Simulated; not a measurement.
Reactions of `OC(F)(S)[SiH2]Cl`.

Computed with an electronic-structure code on PBE0-D4/def2-TZVP structures; ΔE is electronic, products minus reactants. CCSD(T)/CBS adds triple-zeta CCSD(T) − MP2 to the extrapolated MP2 energy (def2 sets, frozen cores). This one scheme is used for every species. For Ge outer-core shells are correlated without core-valence functions, which leaves a few kJ/mol of doubt a bond. Scalar relativity is left out up to krypton. One conformer a species, not always the lowest.

(1) Order these by ΔE at CCSD(T)/CBS, lowest first. (Best estimate.)
A. `OC(F)(S)[SiH2]Cl` + `[SiH3][S][GeH3]` → `Cl[SiH2][S][GeH3]` + `OC(F)([SiH3])S`
B. `OC(F)(S)[SiH2]Cl` + `COCN` → `NCO[SiH2]Cl` + `CC(O)(F)S`
C. `OC(F)(S)[SiH2]Cl` + `O[SiH2]C[SiH](O)O` → `OC(F)([SiH3])S` + `O[SiH](O)C[SiH](O)Cl`
D. `OC(F)(S)[SiH2]Cl` + `CO[SiH](F)SC` → `CO[SiH](F)S[SiH2]Cl` + `CC(O)(F)S`
E. `OC(F)(S)[SiH2]Cl` + `CCCC` → `CCC[SiH2]Cl` + `CC(O)(F)S`

Largest T1 diagnostic: 0.013, for `OC(F)([SiH3])S`.

Results:

(1) B (-48.6 kcal/mol), D (-31.9 kcal/mol), E (-13.1 kcal/mol), C (-10.4 kcal/mol), A (-2.2 kcal/mol).

Wall times of runs on species here: PBE0-D4/def2-TZVP vibrational analysis (4 runs), 1.9 to 3.1 min each. They ran on 2 to 4 threads (processor not recorded). Development build of the program.
